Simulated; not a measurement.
A set of 12 reactions (substitution), with CCSD(T)/CBS values in kJ/mol:

```tsv
reaction	ΔE
`CCC(O)F` + H₂S → `CCC(O)S` + H–F	2.8
`CCC(O)F` + `OC(O)F` → `CCOC(O)F` + `OCF`	62.1
`O=COc1ccccc1` + `CCS` → `CCSc1ccccc1` + `O=CO`	-45.2
`CCCCCBr` + `[NH2][GeH3]` → `CC[NH][GeH3]` + `CCCBr`	32.3
`O=COc1ccccc1` + `C#CO` → `C#COC=O` + `Oc1ccccc1`	8.7
`FCOC(F)C(F)F` + `OC(F)CF` → `FCC(F)OC(F)F` + `FCOCF`	9.6
`CCC(O)F` + `[CH3][Ge]([OH])([OH])[OH]` → `C[O][Ge]([CH3])([OH])[OH]` + `CC(O)F`	58.4
`FC(F)(F)OC(F)(F)C(F)(F)F` + CH₃SH → `CSC(F)(F)F` + `FC(F)OC(F)(F)F`	-22.1
`CCC(O)F` + CH₃NH₂ → `CNC(O)F` + `CC`	2.4
`[F][Sn-]1[O]C=CC=[O+]1` + `[OH][Ga]([Cl])[Cl]` → `[Cl][Ga-]1([Cl])[O]C=CC=[O+]1` + `[OH][Sn][F]`	-19.6
`CCC(O)F` + H–F → `OC(F)CF` + CH₄	48.5
`CC(C)[O][Sn][Cl]` + `[NH2][Hf]([OH])([OH])[OH]` → `CC(C)[NH][Hf]([OH])([OH])[OH]` + `[OH][Sn][Cl]`	-1.0
```

Gas-phase electronic energies from the program, PBE0-D4/def2-TZVP geometries. CBS: MP2 limit from def2 TZ/QZ plus the TZ coupled-cluster correction, frozen cores. This one scheme is used for every species. DFT in def2-TZVPP. B3LYP here is the variant with VWN-RPA as its local correlation; programs differ in this. Elements past krypton have def2 core potentials. For Br, Ga, Ge, Hf, Sn outer-core shells are correlated without core-valence functions, which leaves a few kJ/mol of doubt a bond. Scalar relativity is left out up to krypton. Each species was taken in one conformer, which may not be the lowest.

**Question.** Give the mean, mean absolute and largest difference (level minus CCSD(T)/CBS, kJ/mol) for: PBE-D4, r2SCAN-D4, ωB97X-V, ωB97M-V, B3LYP, HF/def2-TZVPP, SCS-MP2/def2-TZVPP, CCSD/def2-TZVPP, CCSD(T)/def2-TZVPP, HF/def2-QZVPP, MP2/def2-QZVPP, SCS-MP2/def2-QZVPP, HF/CBS(def2), MP2/CBS(def2). (Estimate.)

**Answer.** The calculation gave: 
```
             level  mean  mean absolute  largest
            PBE-D4  -2.8            5.3    -13.7
         r2SCAN-D4  -1.5            4.9    -16.9
           ωB97X-V  -0.5            5.9     17.6
           ωB97M-V   0.2            4.0     14.2
             B3LYP  -1.5            9.4    -23.0
     HF/def2-TZVPP   0.1           12.3     36.6
SCS-MP2/def2-TZVPP  -2.0            2.8     -5.5
   CCSD/def2-TZVPP  -0.2            4.4     12.2
CCSD(T)/def2-TZVPP  -1.0            3.6      7.7
     HF/def2-QZVPP   0.2           12.1     35.9
    MP2/def2-QZVPP  -1.2            3.8    -11.6
SCS-MP2/def2-QZVPP  -1.3            1.4     -3.1
      HF/CBS(def2)   0.2           12.1     35.8
     MP2/CBS(def2)  -0.8            4.7    -13.2
```

The largest T1 diagnostic in the set is 0.019, for `[F][Sn-]1[O]C=CC=[O+]1` (customary mark 0.02).

CCSD(T)/CBS is a level of theory with its own doubt, and the functionals carry their triple-zeta basis error, so these figures describe this set and don't rank the functionals.

Wall times of runs on species here (2 to 19 atoms): PBE-D4/def2-TZVPP single point (41 runs), 0.2 to 12 s each on 2 to 4 threads, plus one NVIDIA H100 GPU for 12 of the runs; wB97X-V/def2-TZVPP single point (41 runs), 0.4 to 18 s each on 2 to 4 threads, plus one NVIDIA H100 GPU for 12 of the runs; CCSD(T)/def2-TZVPP single point (40 runs), 0.25 s to 11 min each on 2 to 4 threads, plus one NVIDIA H100 GPU for 14 of the runs; PBE0-D4/def2-TZVP vibrational analysis (29 runs), 1.2 s to 3.9 min each on 2 to 4 threads, plus one NVIDIA H100 GPU for 5 of the runs. They ran on various AMD EPYC, Arm Neoverse and Intel Xeon processors (where recorded). Some hosts and some GPUs were shared with other jobs. The program was a development build.
